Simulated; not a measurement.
Reactions of `N[SiH2][SiH2]CO`.

Computed with an electronic-structure code on PBE0-D4/def2-TZVP structures; ΔE is electronic, products minus reactants. CBS: MP2 limit from def2 TZ/QZ plus the TZ coupled-cluster correction, frozen cores. This one scheme is used for every species. Functionals use def2-TZVPP. B3LYP here is the variant with VWN-RPA as its local correlation; programs differ in this. def2 core potentials past Kr. For Br, Sb, Se outer-core shells are correlated without core-valence functions, which leaves a few kJ/mol of doubt a bond. Scalar relativity is left out up to krypton. One conformer a species, not always the lowest.

| reaction | B3LYP-D4 (kcal/mol) | ωB97M-V (kcal/mol) | MP2/CBS(def2) (kcal/mol) | B2PLYP (kcal/mol) |
| --- | --- | --- | --- | --- |
| `N[SiH2][SiH2]CO` + `N=C([SiH3])CCl` → `OC[SiH2]CCl` + `N=C([SiH3])[SiH2]N` | -3.9 | -5.2 | -4.8 | -3.8 |
| `N[SiH2][SiH2]CO` + `N[SiH](F)Br` → `N[SiH2][SiH](F)Br` + `N[SiH2]CO` | 3.7 | 4.2 | 4.1 | 4.4 |
| `N[SiH2][SiH2]CO` + H–F → `OC[SiH2]F` + `N[SiH3]` | -33.9 | -35.3 | -34.5 | -36.3 |
| `N[SiH2][SiH2]CO` + H₂Se → `OC[SiH2][SeH]` + `N[SiH3]` | -15.8 | -17.4 | -20.0 | -17.2 |
| `N[SiH2][SiH2]CO` + H₂O → `OC[SiH2]O` + `N[SiH3]` | -23.1 | -24.7 | -24.4 | -25.3 |
| `N[SiH2][SiH2]CO` + `C#C[Se][SiH3]` → `C#C[SiH2]CO` + `N[SiH2][Se][SiH3]` | -38.3 | -40.7 | -42.8 | -39.0 |
| `N[SiH2][SiH2]CO` + `[OH][SbH2]` → `N[SiH2][SbH2]` + `OC[SiH2]O` | -31.7 | -33.6 | -35.7 | -32.7 |
| `N[SiH2][SiH2]CO` + `BF` → `OCBF` + `N[SiH2][SiH3]` | -7.2 | -7.8 | -6.5 | -7.6 |
| `N[SiH2][SiH2]CO` + `NB(F)F` → `N[SiH2]B(F)F` + `N[SiH2]CO` | 19.6 | 18.2 | 18.1 | 18.7 |
| `N[SiH2][SiH2]CO` + `N[SiH2]CF` → `OC[SiH2]F` + `N[SiH2]C[SiH2]N` | -62.3 | -65.5 | -70.4 | -64.0 |

Problem. Give the CCSD(T)/CBS values in the same order. (Best estimate.)

Solution. Computed: -4.1, 4.4, -33.3, -17.3, -22.8, -40.7, -33.0, -7.1, 18.6, -65.8 kcal/mol.

Largest T1 diagnostic: 0.014, for `[OH][SbH2]`.

Wall times of runs on species here (2 to 15 atoms): PBE0-D4/def2-TZVPP single point (26 runs), 0.15 to 7.5 s each on 2 to 4 threads, plus one NVIDIA H100 GPU for one of the runs; B97M-V/def2-TZVPP single point (19 runs), 0.45 to 15 s each on 2 to 4 threads; PBE0-D4/def2-TZVP relaxation (26 runs), 0.76 s to 2.7 min each on 2 to 4 threads, plus one NVIDIA H100 GPU for one of the runs; PBE0-D4/def2-TZVP vibrational analysis (18 runs), 0.8 s to 4.2 min each on 2 to 4 threads. They ran on various AMD EPYC and Arm Neoverse processors (where recorded). Some hosts and some GPUs were shared, so the times are rough. The program was a development build.
